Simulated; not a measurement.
Kinetic energies: the exact non-interacting value of the Kohn-Sham orbitals and orbital-free approximations, in hartree. Species: Ac3+ [Rn]; As4+ [Ar] 3d10 4s1; Os3+ [Xe] 4f14 5d5; Sr [Kr] 5s2; Rg [Rn] 5f14 6d10 7s1. Calculated with a radial shooting solver on a logarithmic mesh with Libxc functionals: non-relativistic Kohn-Sham, exchange-only LDA, spin-polarised, spherical densities, point nucleus. Every spin shell is full or empty, so the densities are truly spherical. Functionals are evaluated on that one density, not self-consistently.

| functional | Ac3+ | As4+ | Os3+ | Sr | Rg |
|---|---|---|---|---|---|
| exact | 23706.0 | 2225.89 | 16276.8 | 3126.00 | 40057.0 |
| Thomas-Fermi | 22652 | 2089.8 | 15508 | 2945.7 | 38397 |
| von Weizsacker | 8092.3 | 1064.6 | 5863.9 | 1421.6 | 12689 |
| TF + vW | 30744 | 3154.5 | 21372 | 4367.3 | 51086 |
| TF + vW/9 | 23551 | 2208.1 | 16159 | 3103.7 | 39807 |
| LC94 | 23715 | 2225.0 | 16275 | 3127.5 | 40073 |
| APBEK | 23720 | 2226.8 | 16279 | 3129.7 | 40077 |
| Perdew 92 | 23553 | 2208.4 | 16161 | 3104.0 | 39810 |
| LKT | 27330 | 2728.2 | 18913 | 3791.6 | 45692 |
| PG1 | 26528 | 2623.5 | 18332 | 3651.1 | 44435 |

Cost: 5 timed runs behind this needed 0.14 to 0.34 s of wall time each (median 0.26 s), on one thread (processor not recorded).
